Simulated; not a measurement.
Input (CCSD(T)/def2-QZVPPD):
A basis named .json is the Basis Set Exchange file of that set.

Input:
```yaml
crystal:
  periodic: [false, false, false]
  atoms:
    - {symbol: Sn, position_ang: [0.16484965, -0.14481094, 0.21959768]}
    - {symbol: O, position_ang: [0.90798272, 0.13659776, -1.48342674]}
    - {symbol: F, position_ang: [-1.72292714, 0.68308500, 0.09861446]}
basis:
  gaussian:
    orbitals: def2-QZVPPD.json
total_charge: -1
magnetization: {spin_polarized: false}
correlation: {method: ccsd_t, electrons: outside_noble_gas}
```

Output:

```
Functional definition: HF
integrals: 1.08 GiB planned
1360 factors; integrals over basis functions are off by at most 8.5e-4 eV
mean field: 0.85 GiB planned
mean field evaluation 1: about -10549.8814 eV, gradient 3.2e1 eV
mean field evaluation 2: about -10549.9509 eV, gradient 3.2e1 eV
mean field evaluation 4: about -10552.2661 eV, gradient 3.0e0 eV
mean field evaluation 8: about -10552.3134 eV, gradient 1.5e-1 eV
mean field evaluation 16: about -10548.9228 eV, gradient 4.2e1 eV
mean field -10552.31381336 eV, -387.7903800258 hartree, gradient 1.5e-6 eV, S^2 0.000000; 0 other end points of the search recorded, 0 dependent functions left out
11 core orbitals not correlated, not the lowest: weight in the atoms' cores, before any rotation towards them, 0.920 or more for the frozen orbitals, at most 0.083 for the correlated occupied ones
reference -10552.31381336 eV, -387.7903800258 hartree; 9, 9 occupied and 200, 200 virtual orbitals, 1360 factors
second order -18.34542754 eV of doubles, -0.00000000 eV of singles
coupled cluster: 2.13 GiB planned
cycle   1  -17.01046680 eV  change     1.3e0 eV  update   1.9e-1
cycle   2  -17.63040997 eV  change   -6.2e-1 eV  update   1.1e-1
cycle   3  -17.81495564 eV  change   -1.8e-1 eV  update   3.7e-2
cycle   4  -17.83111113 eV  change   -1.6e-2 eV  update   1.7e-2
cycle   5  -17.81168043 eV  change    1.9e-2 eV  update   7.0e-3
cycle   6  -17.81209628 eV  change   -4.2e-4 eV  update   3.6e-3
cycle   7  -17.81432257 eV  change   -2.2e-3 eV  update   1.5e-3
cycle   8  -17.81369087 eV  change    6.3e-4 eV  update   6.9e-4
cycle   9  -17.81334656 eV  change    3.4e-4 eV  update   2.7e-4
cycle  10  -17.81362938 eV  change   -2.8e-4 eV  update   1.5e-4
cycle  11  -17.81359129 eV  change    3.8e-5 eV  update   7.8e-5
cycle  12  -17.81348546 eV  change    1.1e-4 eV  update   3.9e-5
cycle  13  -17.81355377 eV  change   -6.8e-5 eV  update   1.7e-5
cycle  14  -17.81353051 eV  change    2.3e-5 eV  update   8.9e-6
cycle  15  -17.81353254 eV  change   -2.0e-6 eV  update   3.7e-6
perturbative correction -0.88699360 eV, -0.0325964137 hartree
Total energy: -10571.01433950 eV, -388.4776116858 hartree
```
